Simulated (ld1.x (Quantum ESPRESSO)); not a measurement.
PBE TM dataset for W (Z = 74), scalar-relativistic all-electron reference.

The input file (ld1.x (Quantum ESPRESSO) 7.5):

```
&input
   title='W', zed=74., rel=1, dft='PBE', iswitch=3,
   config='[Xe] 4f14 5d4 6s1.5 6p0',
   nld=3, rlderiv=2.40, eminld=-8.0, emaxld=5.0, deld=0.04
 /
 &inputp
   pseudotype=2, tm=.true., lloc=-1, rcloc=1.50,
   nlcc=.false.,
   file_pseudopw='W.UPF', file_wfcaegen='ae.wfc', file_wfcncgen='nc.wfc', file_beta='beta', file_chi='chi'
 /
3
5S  1  0   2.00   0.00  1.50  1.50  0.0
5P  2  1   6.00   0.00  1.70  1.70  0.0
5D  3  2   4.00   0.00  2.20  2.20  0.0
 &test
   configts(1)='5s2 5p6 5d4 6s1.5 6p0'
 /
```

Command:

```bash
ld1.x < W.in > W.out
```

Resulting log (shortened: banner, matrices, multipoles, cross overlaps and the repeated all-electron block are left out):

```
Program LD1 v.7.5
     --------------------------- All-electron run ----------------------------

     W
     scalar relativistic calculation

     atomic number is 74.00
     dft =PBE   lsd =0 sic =0 latt =0  beta=0.20 tr2=1.0E-14
     Exchange-correlation= PBE
                           (   1   4   3   4   0   0   0)
     mesh =1273 r(mesh) =  99.08072 a.u. xmin = -7.00 dx = 0.01250
     1 Ry =  13.60569312 eV, c = 137.03599908

     n l     nl                  e(Ry)          e(Ha)          e(eV)
     1 0     1S 1( 2.00)     -5108.2978     -2554.1489    -69501.9321
     2 0     2S 1( 2.00)      -881.8885      -440.9443    -11998.7045
     2 1     2P 1( 6.00)      -771.2010      -385.6005    -10492.7244
     3 0     3S 1( 2.00)      -203.3082      -101.6541     -2766.1491
     3 1     3P 1( 6.00)      -170.5353       -85.2677     -2320.2511
     4 0     4S 1( 2.00)       -42.1519       -21.0759      -573.5056
     4 1     4P 1( 6.00)       -31.4040       -15.7020      -427.2731
     3 2     3D 1(10.00)      -132.8684       -66.4342     -1807.7670
     5 0     5S 1( 2.00)        -6.0758        -3.0379       -82.6652
     5 1     5P 1( 6.00)        -3.4404        -1.7202       -46.8093
     4 2     4D 1(10.00)       -17.7880        -8.8940      -242.0180
     4 3     4F 1(14.00)        -2.7043        -1.3522       -36.7944
     5 2     5D 1( 4.00)        -0.5862        -0.2931        -7.9757
     6 0     6S 1( 1.50)        -0.6509        -0.3255        -8.8561
     6 1     6P 1( 0.00)        -0.2918        -0.1459        -3.9706

     final scf error:  4.0E-15 reached in  29 iterations

     Etot =  -32284.769172 Ry,  -16142.384586 Ha, -439256.661901 eV

     Ekin =   35580.296215 Ry,   17790.148107 Ha,  484094.591525 eV
     Encl =  -79812.917163 Ry,  -39906.458582 Ha,-1085910.058173 eV
     Eh   =   12593.049079 Ry,    6296.524540 Ha,  171337.161255 eV
     Exc  =    -645.197303 Ry,    -322.598651 Ha,   -8778.356508 eV

     normalization and overlap integrals

     s(1S/1S) =  1.000000  <r> =   0.0183  <r2> =    0.0005  r(max) =   0.0115
     s(2S/2S) =  1.000000  <r> =   0.0776  <r2> =    0.0071  r(max) =   0.0653
     s(2P/2P) =  1.000000  <r> =   0.0694  <r2> =    0.0059  r(max) =   0.0541
     s(3S/3S) =  1.000000  <r> =   0.2010  <r2> =    0.0462  r(max) =   0.1842
     s(3P/3P) =  1.000000  <r> =   0.2013  <r2> =    0.0470  r(max) =   0.1842
     s(4S/4S) =  1.000000  <r> =   0.4495  <r2> =    0.2281  r(max) =   0.4204
     s(4P/4P) =  1.000000  <r> =   0.4780  <r2> =    0.2599  r(max) =   0.4419
     s(3D/3D) =  1.000000  <r> =   0.1824  <r2> =    0.0390  r(max) =   0.1490
     s(5S/5S) =  1.000000  <r> =   1.0672  <r2> =    1.2800  r(max) =   0.9593
     s(5P/5P) =  1.000000  <r> =   1.2495  <r2> =    1.7715  r(max) =   1.0870
     s(4D/4D) =  1.000000  <r> =   0.5113  <r2> =    0.3030  r(max) =   0.4531
     s(4F/4F) =  1.000000  <r> =   0.6078  <r2> =    0.4645  r(max) =   0.4310
     s(5D/5D) =  1.000000  <r> =   2.0167  <r2> =    4.9173  r(max) =   1.4858
     s(6S/6S) =  1.000000  <r> =   3.0603  <r2> =   10.6273  r(max) =   2.6076
     s(6P/6P) =  1.000000  <r> =   4.2565  <r2> =   20.7820  r(max) =   3.5199

     ------------------------ End of All-electron run ------------------------

     --------------------- Generating NC pseudopotential ---------------------

      Generating local potential from pseudized AE potential:
      Matching radius rcloc =   1.5000

      Local pseudo, rcloc= 1.486 Estimated cut-off energy=    11.27 Ry

      Wfc   5S  rcut= 1.486  Using Troullier-Martins method

      Wfc   5P  rcut= 1.684  Using Troullier-Martins method

      Wfc   5D  rcut= 2.217  Using Troullier-Martins method

     ------------------- End of pseudopotential generation -------------------

     Computing logarithmic derivative in   2.40417
     Computing logarithmic derivative in   2.40417
     Computing the partial wave expansion
     R is outside the sphere for l=    0 j= 0.00
     R is outside the sphere for l=    1 j= 0.00
     R is outside the sphere for l=    2 j= 0.00

     ---------------------- Testing the pseudopotential ----------------------

     W
     scalar relativistic calculation

     atomic number is 74.00   valence charge is 14.00
     dft =PBE   lsd =0 sic =0 latt =0  beta=0.20 tr2=1.0E-14
     mesh =1273 r(mesh) =  99.08072 xmin = -7.00 dx = 0.01250

     n l     nl             e AE (Ry)        e PS (Ry)    De AE-PS (Ry)
     1 0     5S   1( 2.00)       -6.07578       -6.07579        0.00001
     2 1     5P   1( 6.00)       -3.44042       -3.44043        0.00001
     3 2     5D   1( 4.00)       -0.58620       -0.58620        0.00000
     2 0     6S   1( 1.50)       -0.65091       -0.67475        0.02383  !
     3 1     6P   1( 0.00)       -0.29183       -0.29511        0.00328

     eps = 7.2E-15  iter = 24

     Etot =  -32284.769172 Ry,  -16142.384586 Ha, -439256.661901 eV
     Etotps =  -136.049950 Ry,     -68.024975 Ha,   -1851.053865 eV

     Ekin =      40.255957 Ry,      20.127979 Ha,     547.710198 eV
     Encl =    -283.501870 Ry,    -141.750935 Ha,   -3857.239444 eV
     Ehrt =     104.236105 Ry,      52.118053 Ha,    1418.204461 eV
     Ecxc =     -14.457319 Ry,      -7.228659 Ha,    -196.701841 eV
     Epseu=      17.417177 Ry,       8.708588 Ha,     236.972762 eV

     ---------------------- End of pseudopotential test ----------------------
```

Generation and configuration tests took about 2.4 s on one core of a shared server CPU.

Transferability test of the new file with ld1.x, input:

```
&input
   title='W', zed=74., rel=1, dft='PBE', iswitch=2,
   config='[Xe] 4f14 5d4 6s1.5 6p0'
 /
 &test
   file_pseudo='W.UPF', nconf=8,
   configts(1)='5s2 5p6 5d4 6s1.5 6p0',
   configts(2)='5s2 5p6 5d4 6s2 6p0',
   configts(3)='5s2 5p6 5d4 6s1 6p0',
   configts(4)='5s2 5p6 5d4 6s0 6p0',
   configts(5)='5s2 5p6 5d2 6s0 6p0',
   configts(6)='5s2 5p6 5d4.5 6s1.5 6p0',
   configts(7)='5s2 5p6 5d5 6s0 6p0',
   configts(8)='5s2 5p6 5d3 6s2 6p1'
 /
```

```bash
ld1.x < W.test.in > W.test.out
```

Pseudopotential blocks of its output, shortened (energy terms left out):

```
     ---------------------- Testing the pseudopotential ----------------------

     n l     nl             e AE (Ry)        e PS (Ry)    De AE-PS (Ry)
     1 0     5S   1( 2.00)       -6.07578       -6.07579        0.00001
     2 1     5P   1( 6.00)       -3.44042       -3.44043        0.00001
     3 2     5D   1( 4.00)       -0.58620       -0.58620        0.00000
     2 0     6S   1( 1.50)       -0.65091       -0.67475        0.02383  !
     3 1     6P   1( 0.00)       -0.29183       -0.29511        0.00328

     eps = 6.1E-15  iter = 24

     Etot =  -32284.769172 Ry,  -16142.384586 Ha, -439256.661901 eV
     Etotps =  -136.049950 Ry,     -68.024975 Ha,   -1851.053865 eV

     ---------------------- End of pseudopotential test ----------------------

          ---------------------- Testing the pseudopotential ----------------------

     n l     nl             e AE (Ry)        e PS (Ry)    De AE-PS (Ry)
     1 0     5S   1( 2.00)       -5.81173       -5.80511       -0.00662  !
     2 1     5P   1( 6.00)       -3.17526       -3.16921       -0.00605  !
     3 2     5D   1( 4.00)       -0.32927       -0.32524       -0.00404
     2 0     6S   1( 2.00)       -0.41988       -0.43891        0.01903  !
     3 1     6P   1( 0.00)       -0.10005       -0.10098        0.00093

     eps = 1.8E-15  iter = 23

     Etot =  -32285.036163 Ry,  -16142.518081 Ha, -439260.294495 eV
     Etotps =  -136.327725 Ry,     -68.163863 Ha,   -1854.833192 eV
     dEtot_ae =      -0.266991 Ry
     dEtot_ps =      -0.277775 Ry,   Delta E=       0.010785 Ry

     ---------------------- End of pseudopotential test ----------------------

          ---------------------- Testing the pseudopotential ----------------------

     n l     nl             e AE (Ry)        e PS (Ry)    De AE-PS (Ry)
     1 0     5S   1( 2.00)       -6.36222       -6.37015        0.00792  !
     2 1     5P   1( 6.00)       -3.72754       -3.73471        0.00717  !
     3 2     5D   1( 4.00)       -0.86192       -0.86657        0.00465
     2 0     6S   1( 1.00)       -0.89530       -0.92452        0.02922  !
     3 1     6P   1( 0.00)       -0.50053       -0.50675        0.00623  !

     eps = 2.9E-15  iter = 25

     Etot =  -32284.383265 Ry,  -16142.191633 Ha, -439251.411371 eV
     Etotps =  -135.650666 Ry,     -67.825333 Ha,   -1845.621330 eV
     dEtot_ae =       0.385907 Ry
     dEtot_ps =       0.399284 Ry,   Delta E=      -0.013377 Ry

     ---------------------- End of pseudopotential test ----------------------

          ---------------------- Testing the pseudopotential ----------------------

     n l     nl             e AE (Ry)        e PS (Ry)    De AE-PS (Ry)
     1 0     5S   1( 2.00)       -6.99354       -7.02145        0.02791  !
     2 1     5P   1( 6.00)       -4.35840       -4.38361        0.02521  !
     3 2     5D   1( 4.00)       -1.46122       -1.47729        0.01607  !
     2 0     6S   1( 0.00)       -1.41739       -1.45917        0.04178  !
     3 1     6P   1( 0.00)       -0.95514       -0.96918        0.01404  !

     eps = 6.4E-15  iter = 10

     Etot =  -32283.230847 Ry,  -16141.615423 Ha, -439235.731921 eV
     Etotps =  -134.462557 Ry,     -67.231279 Ha,   -1829.456292 eV
     dEtot_ae =       1.538325 Ry
     dEtot_ps =       1.587392 Ry,   Delta E=      -0.049067 Ry

     ---------------------- End of pseudopotential test ----------------------

          ---------------------- Testing the pseudopotential ----------------------

     n l     nl             e AE (Ry)        e PS (Ry)    De AE-PS (Ry)
     1 0     5S   1( 2.00)       -8.97695       -9.02105        0.04410  !
     2 1     5P   1( 6.00)       -6.29280       -6.33171        0.03891  !
     3 2     5D   1( 2.00)       -3.19760       -3.22200        0.02441  !
     2 0     6S   1( 0.00)       -2.80919       -2.88584        0.07665  !
     3 1     6P   1( 0.00)       -2.17107       -2.20065        0.02959  !

     eps = 6.1E-16  iter = 14

     Etot =  -32278.630320 Ry,  -16139.315160 Ha, -439173.138561 eV
     Etotps =  -129.821033 Ry,     -64.910516 Ha,   -1766.305132 eV
     dEtot_ae =       6.138852 Ry
     dEtot_ps =       6.228917 Ry,   Delta E=      -0.090065 Ry

     ---------------------- End of pseudopotential test ----------------------

          ---------------------- Testing the pseudopotential ----------------------

     n l     nl             e AE (Ry)        e PS (Ry)    De AE-PS (Ry)
     1 0     5S   1( 2.00)       -5.73699       -5.73774        0.00075
     2 1     5P   1( 6.00)       -3.10594       -3.10636        0.00042
     3 2     5D   1( 4.50)       -0.28400       -0.28374       -0.00026
     2 0     6S   1( 1.50)       -0.39787       -0.41760        0.01973  !
     3 1     6P   1( 0.00)       -0.09129       -0.09313        0.00184

     eps = 5.5E-15  iter = 21

     Etot =  -32284.985079 Ry,  -16142.492540 Ha, -439259.599471 eV
     Etotps =  -136.265755 Ry,     -68.132877 Ha,   -1853.990039 eV
     dEtot_ae =      -0.215907 Ry
     dEtot_ps =      -0.215805 Ry,   Delta E=      -0.000102 Ry

     ---------------------- End of pseudopotential test ----------------------

          ---------------------- Testing the pseudopotential ----------------------

     n l     nl             e AE (Ry)        e PS (Ry)    De AE-PS (Ry)
     1 0     5S   1( 2.00)       -6.18389       -6.20572        0.02183  !
     2 1     5P   1( 6.00)       -3.56129       -3.58099        0.01970  !
     3 2     5D   1( 5.00)       -0.74575       -0.75776        0.01201  !
     2 0     6S   1( 0.00)       -0.83049       -0.86073        0.03024  !
     3 1     6P   1( 0.00)       -0.46085       -0.46952        0.00867  !

     eps = 2.1E-16  iter = 12

     Etot =  -32284.323829 Ry,  -16142.161914 Ha, -439250.602700 eV
     Etotps =  -135.569688 Ry,     -67.784844 Ha,   -1844.519578 eV
     dEtot_ae =       0.445343 Ry
     dEtot_ps =       0.480261 Ry,   Delta E=      -0.034918 Ry

     ---------------------- End of pseudopotential test ----------------------

          ---------------------- Testing the pseudopotential ----------------------

     n l     nl             e AE (Ry)        e PS (Ry)    De AE-PS (Ry)
     1 0     5S   1( 2.00)       -6.10223       -6.08870       -0.01353  !
     2 1     5P   1( 6.00)       -3.45229       -3.44040       -0.01189  !
     3 2     5D   1( 3.00)       -0.53871       -0.53098       -0.00773  !
     2 0     6S   1( 2.00)       -0.54475       -0.56749        0.02274  !
     3 1     6P   1( 1.00)       -0.17498       -0.17641        0.00144

     eps = 3.2E-15  iter = 21

     Etot =  -32284.740861 Ry,  -16142.370430 Ha, -439256.276707 eV
     Etotps =  -136.039614 Ry,     -68.019807 Ha,   -1850.913236 eV
     dEtot_ae =       0.028311 Ry
     dEtot_ps =       0.010336 Ry,   Delta E=       0.017975 Ry

     ---------------------- End of pseudopotential test ----------------------
```
